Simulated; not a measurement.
Saddle point of CH6ClNSi, closed shell (CH₆ClNSi ([CH3][SiH]([NH2])[Cl]) → SiNH₂Cl ([NH][SiH][Cl]) + CH₄; bonds formed: C2–H4; bonds broken: Si1–C2, N3–H4), PBE0-D4/def2-TZVP structure:

```
10
angstrom
Si -0.8030 -0.3606 -0.3822
C 1.1363 0.4101 -0.0516
N -1.2931 0.1673 1.0590
H 0.1552 0.4777 0.7670
H -1.0141 0.2622 -1.7114
Cl -0.5799 -2.3601 -0.8467
H 1.2305 1.3220 -0.6370
H 1.5045 -0.4514 -0.6187
H 1.7982 0.4530 0.8210
H -2.1346 0.0798 1.6005
```

Energies are electronic, without zero-point energy. Barriers and step energies count from the start structure reached by relaxing down the imaginary mode; all methods use the PBE0-D4 structures, on which another method's saddle can fall below an end. Basis: def2-TZVPP, with def2-QZVPP for the basis limit; cores frozen in the correlated methods. B3LYP uses VWN-RPA correlation. Extrapolation: Hartree–Fock as exp(−7.88 √X), correlation as X^−2.97.

```
      method  barrier (kcal/mol)  step energy (kcal/mol)
       SPW92               71.23                   55.44
      PBE-D4               74.96                   48.93
     BLYP-D4                   ?                   44.66
   r2SCAN-D4               79.48                   52.36
      B97M-V               82.63                   51.57
     PBE0-D4               81.10                   55.04
    B3LYP-D4               82.76                   50.18
  r2SCAN0-D4               83.55                   56.66
    BHLYP-D4               89.75                   56.40
CAM-B3LYP-D4               85.11                   53.89
     wB97X-V               85.43                   55.93
     wB97M-V                   ?                   54.11
      B2PLYP               83.45                   50.28
    PBE-QIDH               84.41                   57.04
  RPA on PBE                   ?                   48.73
          HF              100.67                   58.28
         MP2               82.67                   52.47
        CCSD               87.85                   53.93
     CCSD(T)               84.74                   52.01
```

(1) Fill in the withheld barriers. (An estimate is asked for; the value comes from the calculation.)

The T1 diagnostic stays at or below 0.016.

## Answers

(1) By the calculation: RPA on PBE 83.86; BLYP-D4 78.02; wB97M-V 83.57 kcal/mol. Each is the energy of the saddle less that of the start structure, by the same method.

For comparison, the barrier by CCSD(T) at an estimated basis limit (MP2 extrapolated from triple and quadruple zeta, plus CCSD(T) − MP2 in triple zeta) is 83.92 kcal/mol.

Labels in which every atom is bracketed show which atoms are joined, not bond orders.

For scale, one of the runs: CCSD(T)/def2-TZVPP, 230 basis functions, launched by `dft run in.yaml --threads 4 --pin off --events-out ev --progress --plain --max-ram 9574MiB`. The run took 89 s on 4 CPU threads of an Arm Neoverse V1 (shared host), with 3.7 GiB of host memory at its peak.
